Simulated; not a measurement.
Isolated molecules relaxed with PBE0-D4/def2-TZVP; ΔE leaves out vibrations. CCSD(T)/CBS adds triple-zeta CCSD(T) − MP2 to the extrapolated MP2 energy (def2 sets, frozen cores). Functionals use def2-TZVPP. One conformer a species, not always the lowest.

`[CH3][AlH][S]C` + `CN[Si](O)(F)Cl` → `CN[Si](F)(Cl)OC` + `C[S][AlH2]`  (substitution at a C–Al bond)

Question: Is it downhill or uphill in electronic energy at CCSD(T)/CBS, and by how much? (Estimate.)

Answer: Computed: Uphill: ΔE = +99.7 kJ/mol.

Question: What do these levels give: PBE0-D4, B2PLYP, PBE, PBE0, CCSD(T)/def2-TZVPP, SCS-MP2/def2-QZVPP? (Estimate.)

Answer: The calculation gave: PBE0-D4 97.7, B2PLYP 96.0, PBE 98.4, PBE0 98.9, CCSD(T)/def2-TZVPP 96.3, SCS-MP2/def2-QZVPP 97.2 kJ/mol.

Largest T1 diagnostic among the species: 0.011.

In def2-TZVPP, CCSD(T) changes the Hartree–Fock value by +15.3 kJ/mol (the triples alone add +1.2 kJ/mol) and MP2 changes it by +22.6 kJ/mol.

Wall times of runs on species here: PBE0-D4/def2-TZVP vibrational analysis (2 runs), 95 s to 4.1 min each. They ran on 2 threads of AMD EPYC 7R13 (where recorded). Some shared hosts; development build.
